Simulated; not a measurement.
Computed with an electronic-structure code on PBE0-D4/def2-TZVP structures; ΔE is electronic, products minus reactants. CBS: MP2 limit from def2 TZ/QZ plus the TZ coupled-cluster correction, frozen cores. This one scheme is used for every species. Functionals use def2-TZVPP. One conformer a species, not always the lowest.

Consider the cleavage of the B–B bond: `FBB(F)F` + `C=N` → `C=NB(F)F` + `BF`.

(1) Is it downhill or uphill in electronic energy at CCSD(T)/CBS, and by how much? (Estimate.)

(2) What do these levels give: ωB97X-V, PBE, CAM-B3LYP, RPA@PBE/def2-TZVPP, CCSD(T)/def2-SVP, MP2/def2-QZVPP? (Best estimate.)

Largest T1 diagnostic among the species: 0.014.

Answers

(1) The program gave: Downhill: ΔE = -0.97 eV.

(2) The program gave: ωB97X-V -0.97, PBE -0.95, CAM-B3LYP -1.05, RPA@PBE/def2-TZVPP -0.91, CCSD(T)/def2-SVP -1.09, MP2/def2-QZVPP -1.05 eV.

In def2-TZVPP, CCSD(T) changes the Hartree–Fock value by +0.12 eV (the triples alone add +0.01 eV) and MP2 changes it by +0.04 eV. At CCSD(T), def2-SVP lies −0.12 eV from the extrapolated value and def2-TZVPP +0.00 eV.

Wall times of runs on species here (4 to 7 atoms): PBE0-D4/def2-TZVPP single point (4 runs), 0.3 to 2.1 s each; PBE0-D4/def2-TZVP vibrational analysis (4 runs), 2.1 to 74 s each. They ran on 2 threads of Arm Neoverse V1 or Arm Neoverse V2 (where recorded). Some hosts were shared, so the times are rough. The program was a development build.
